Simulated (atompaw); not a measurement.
## Cutoff test, Sm, PAW (atompaw)

samarium (Sm), PAW, made with atompaw 4.2.0.5 (PBEsol, scalar-relativistic). Core [Kr] 4d10, reference 4f6 5s2 5p6 5d0 6s1.5 6p0 (charge +0.5). Waves: 5s (bound); 6s (bound); 5p (bound); 6p (bound, empty); 5d (bound, empty); 5d channel at 0.2 Ry; 4f (bound); 4f channel at 4.67 Ry. Local part: ultrasoft scheme with l = 4 at 0 Ry, radius 2.55 bohr. Core correction: smooth core density matched at 2.20 bohr. Augmentation charge: besselshape compensation charge, radius 2.30 bohr; PAW radius 3.00 bohr; waves and projectors: bloechl.

The pseudo-atom Hamiltonian at the reference potential is diagonalised in spherical Bessel functions j_l(qr) that vanish at 20 bohr, with q² up to the cutoff. All-electron valence levels (Ry): 5s -3.3989, 6s -0.4370, 5p -1.9246, 6p -0.2325, 5d -0.3188, 4f -0.3984.

Problem. How do the lowest levels (Ry) of each channel move with the cutoff, and are there ghosts?

Solution.

```
cutoff (Ry)     s #1     s #2     s #3     p #1     p #2     d #1     f #1  Σ f·Δε (mRy)
          8  -3.3675  -0.4341  -0.0898  -1.8435  -0.2209  -0.3075  -0.1692        1929.2
         10  -3.3887  -0.4362  -0.0903  -1.8909  -0.2271  -0.3150  -0.2348        1205.3
         12  -3.3959  -0.4368  -0.0904  -1.9124  -0.2304  -0.3177  -0.2792         794.7
         15  -3.3981  -0.4370  -0.0905  -1.9225  -0.2321  -0.3185  -0.3270         442.8
         18  -3.3988  -0.4370  -0.0905  -1.9240  -0.2324  -0.3188  -0.3582         245.1
         21  -3.3988  -0.4370  -0.0905  -1.9244  -0.2325  -0.3188  -0.3820          99.5
         25  -3.3989  -0.4370  -0.0905  -1.9246  -0.2325  -0.3188  -0.3955          18.0
         30  -3.3989  -0.4370  -0.0905  -1.9246  -0.2325  -0.3188  -0.3979           3.1
         35  -3.3989  -0.4370  -0.0905  -1.9246  -0.2325  -0.3188  -0.3983           0.6
         40  -3.3989  -0.4370  -0.0905  -1.9246  -0.2325  -0.3188  -0.3984           0.2
         45  -3.3989  -0.4370  -0.0905  -1.9246  -0.2325  -0.3188  -0.3984           0.1
        400  -3.3989  -0.4370  -0.0905  -1.9246  -0.2325  -0.3188  -0.3984           0.0
```

Result: no extra level below or beside the all-electron valence levels (s, p, d, f tested); 10 mRy is reached at 30 Ry and 1 mRy at 35 Ry.

The atompaw run behind this took 6.8 s of wall time on one thread (processor not recorded).
